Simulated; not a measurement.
Polarisabilities and homonuclear dispersion coefficients (atomic units). Code: a radial shooting solver on a logarithmic mesh with Libxc functionals. Model: scalar-relativistic Kohn-Sham, exchange-only LDA, spin-polarised, spherical densities, finite nucleus; open shells are filled with parallel spins first (spin-orbit coupling, left out, can overturn this in heavy ions); Fermi nuclear charge, rms radius of each element as measured or else 0.836 A^(1/3) + 0.57 fm. Response by self-consistent Sternheimer equations with the Hartree and adiabatic exchange-only LDA kernel, the relativistic mass of each level held fixed and spin-orbit coupling left out. For heavy and open-shell atoms this level of theory can miss by tens of per cent. "Uncoupled" leaves out the induced potential. Quadrupole and octupole values are given only where no p, d or f shell is open.

species      configuration  alpha1 (bohr^3)  alpha1, uncoupled  alpha2 (bohr^5)  alpha3 (bohr^7)     C6     C8  recommended alpha1
I        [Kr] 4d10 5s2 5p5            36.88              60.18                -                -  406.9      -        32.9 +/- 1.3
Fm           [Rn] 5f12 7s2            121.5              223.5                -                -   1717      -          113 +/- 20
Co+               [Ar] 3d8            11.80              16.26                -                -  42.57      -                   -
Mg                [Ne] 3s2            77.40              136.7             1072            24290  698.0  54820        71.2 +/- 0.4
Er3+             [Xe] 4f11            5.129              10.27                -                -  26.55      -                   -
Tc3+              [Kr] 4d4            5.822              8.313                -                -  26.78      -                   -
Ge3+         [Ar] 3d10 4s1            5.821              7.803            11.35            49.69  14.20  177.7                   -
Ge+      [Ar] 3d10 4s2 4p1            19.29              30.46                -                -  111.8      -                   -

Recommended values: Schwerdtfeger and Nagle, table of static dipole polarisabilities (2023 update), measured or computed.

Run times: 8 timed runs behind this took 0.71 to 4.5 s of wall time each (median 1.7 s), on one thread (processor not recorded).
